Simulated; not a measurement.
Name a neutral molecule of C, F, O, Si and H with HOMO energy (B3LYP/def2-TZVPP) between -7.50 and -7.20 eV and HOMO–LUMO gap (PBE0/def2-TZVPP) between 7.45 and 7.75 eV (PBE0-D4/def2-TZVP geometry).

`O[Si@H]1O[C@H]1F` (-7.35 eV, 7.66 eV); `C[C@H]1O[Si@H]1F` (-7.41 eV, 7.71 eV); `OC1=C(F)[SiH]1F` (-7.38 eV, 7.60 eV). Other molecules can fit too; these were computed, each in one conformer that needn't be the lowest.

B3LYP here is the variant with VWN-RPA as its local correlation; programs differ in this.

Wall-clock times of runs on species here: PBE0-D4/def2-TZVP vibrational analysis (2 runs), 1.8 to 2.4 min each. They ran on 2 to 4 threads of Arm Neoverse V1. Shared hosts; development build.
